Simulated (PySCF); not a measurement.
# Mayer bond orders and bond lengths

Species: C₃H₁₃ClSi₄.
SMILES with atom numbers: `[CH2:1]=[C:2]([CH3:3])[Si:4]([SiH3:5])([SiH3:6])[SiH2:7][Cl:8]` (hydrogens: H9, H10 on C1; H11, H12, H13 on C3; H14, H15, H16 on Si5; H17, H18, H19 on Si6; H20, H21 on Si7)

Structure used (GFN2-xTB), in Å, numbered top down from 1:
```
atom  x, y, z in Å
C1     1.2789   -1.5288    1.5415
C2     1.1660   -0.6359    0.5682
C3     2.3679   -0.1692   -0.1937
Si4   -0.4918    0.1468    0.0406
Si5   -0.2778    2.4602    0.4162
Si6   -0.8016   -0.3671   -2.2349
Si7   -2.1644   -0.8056    1.3645
Cl8   -3.8853    0.0848    0.7128
H9     0.4244   -1.8748    2.1002
H10    2.2300   -1.9548    1.8268
H11    3.2802   -0.6400    0.1678
H12    2.2527   -0.4009   -1.2519
H13    2.4736    0.9114   -0.1033
H14    0.4288    2.7821    1.6608
H15    0.4735    3.1241   -0.6559
H16   -1.5853    3.1131    0.4833
H17   -2.1288    0.0378   -2.6976
H18    0.1686    0.3235   -3.0930
H19   -0.6592   -1.7965   -2.5306
H20   -2.4169   -2.2420    1.2251
H21   -2.1423   -0.5512    2.8072
```

Bond orders from the PBE0/pcSseg-1 density (PySCF). The structure is a single GFN2-xTB conformer in the gas phase; no vibrational or solvent corrections.

Q: How far do the computed orders between heavy atoms stray from the drawn ones?

A: The largest departure is 0.181, at C2–Si4 (drawn single, 0.819). Drawn single, order below 0.88: C2–Si4 (0.819), Si4–Si5 (0.870) and Si4–Si6 (0.877).

Q: Set the Mayer orders of the bonds beside their lengths.

A: 
```
   bond  drawn as  length (Å)  Mayer order
  C1–C2    double       1.326        1.983
  C2–C3    single       1.498        1.041
 C2–Si4    single       1.908        0.819
Si4–Si5    single       2.353        0.870
Si4–Si6    single       2.353        0.877
Si4–Si7    single       2.336        0.892
Si7–Cl8    single       2.044        0.911
  C1–H9    single       1.078        0.940
 C1–H10    single       1.080        0.946
 C3–H11    single       1.088        0.963
 C3–H12    single       1.089        0.944
 C3–H13    single       1.090        0.944
Si5–H14    single       1.467        0.933
Si5–H15    single       1.468        0.928
Si5–H16    single       1.463        0.939
Si6–H17    single       1.463        0.937
Si6–H18    single       1.468        0.929
Si6–H19    single       1.467        0.931
Si7–H20    single       1.465        0.917
Si7–H21    single       1.465        0.918
```

Bonds between the same two heavy elements. C–C: lowest C2–C3 (1.041, 1.498 Å), highest C1–C2 (1.983, 1.326 Å). Si–Si: lowest Si4–Si5 (0.870, 2.353 Å), highest Si4–Si7 (0.892, 2.336 Å).

Q: Sum the orders of all bonds at each heavy atom with more than one neighbour and set the sums beside the valence in the SMILES.

A: C1 3.869 (drawn 4), C2 3.843 (drawn 4), C3 3.892 (drawn 4), Si4 3.458 (drawn 4), Si5 3.670 (drawn 4), Si6 3.674 (drawn 4), Si7 3.638 (drawn 4). Orders between atoms that aren't bonded are not in these sums.

The Mayer order sums products of elements of PS (density times overlap matrix) between the two atoms' basis functions, so it depends on the basis set.

The PBE0/pcSseg-1 NMR shielding run behind this (21 atoms in its input) took 41 s of wall time on one thread of Intel Xeon 6975P-C, with a peak memory of 1.1 GiB. The host was shared with other jobs, which can slow a run.
